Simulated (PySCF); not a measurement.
Simulated C 1s region for `OC[C@@H]1[C@H]2C[C@H](C2)[C@H]1F`, binding energy against the vacuum level.

Every computed line was given a Gaussian of 0.6 eV full width at half maximum and an area set by the number of equivalent atoms; the highest printed point is 100. The calculation used delta-SCF UKS SCAN, pcX-2 on the ionised atom, pcseg-1 elsewhere, spin-free X2C (PySCF).

binding energy (eV), intensity and a bar:
```
    289.7          0 
    289.8          0 
    289.9          2 
    290.0          4 #
    290.1         11 ###
    290.2         22 #######
    290.3         40 ############
    290.4         62 ###################
    290.5         84 #########################
    290.6         98 #############################
    290.7        100 ##############################
    290.8         88 ##########################
    290.9         67 ####################
    291.0         45 #############
    291.1         26 ########
    291.2         13 ####
    291.3          6 ##
    291.4          2 #
    291.5          2 #
    291.6          3 #
    291.7          6 ##
    291.8         10 ###
    291.9         16 #####
    292.0         21 ######
    292.1         26 ########
    292.2         29 #########
    292.3         30 #########
    292.4         30 #########
    292.5         28 ########
    292.6         24 #######
    292.7         18 #####
    292.8         12 ####
    292.9          7 ##
    293.0          4 #
    293.1          2 
    293.2          1 
    293.3          0 
    293.4          0
```

Task: Count the maxima, the lines and the sites behind this envelope.

Result: The curve has 2 maxima (at 290.7 and 292.3 eV). Under it lie 7 lines from 7 inequivalent carbon sites. At this width some lines have no maximum of their own.

Task: Decompose the envelope and assign each component. Numbering: `[OH:1][CH2:2][C@@H:3]1[C@H:4]2[CH2:5][C@H:6]([CH2:7]2)[C@H:8]1[F:9]`.

Result: 
| position (eV) | relative area | line | atoms | environment |
| --- | --- | --- | --- | --- |
| 290.56 | 1 | C 1s | C5 | four-membered-ring carbon |
| 290.61 | 1 | C 1s | C3 | sp3 CH carbon |
| 290.68 | 1 | C 1s | C7 | four-membered-ring carbon |
| 290.70 | 1 | C 1s | C6 | sp3 carbon at a ring junction |
| 290.76 | 1 | C 1s | C4 | sp3 carbon at a ring junction |
| 292.12 | 1 | C 1s | C2 | carbinol carbon (C–OH) |
| 292.53 | 1 | C 1s | C8 | sp3 C–F carbon |

Task: What are the centre and the root-mean-square width of the whole band?

Result: The area-weighted mean of the lines is 291.14 eV. Their own spread about it is 0.76 eV (rms) and each Gaussian has σ = 0.6/2.355 = 0.25 eV; the variances add, which gives 0.80 eV.

Lowest listed C 1s: C5, bonded to 2 C and 2 H. Highest, 1.97 eV above it: C8, bonded to F, 2 C and H. The widest gap between neighbouring values is 1.36 eV, between 290.76 and 292.12 eV. Summing the Pauling electronegativity differences to the bonded atoms, each weighted by its formal bond order, gives -0.70 for the lowest site and +1.08 for the highest; no listed site has a larger sum than the highest. The values 290.56 and 290.61 eV; the values 290.68 and 290.70 eV lie too close for their order to be trusted.

No satellites, vibrations or lifetime broadening are included. One conformer (not necessarily the lowest) at the PBE0-D3(BJ)/def2-SVP geometry, without solvent, vibrations or thermal averaging.

The PySCF run behind this (20 atoms in its input) took 5.6 min of wall time on one thread (processor not recorded).
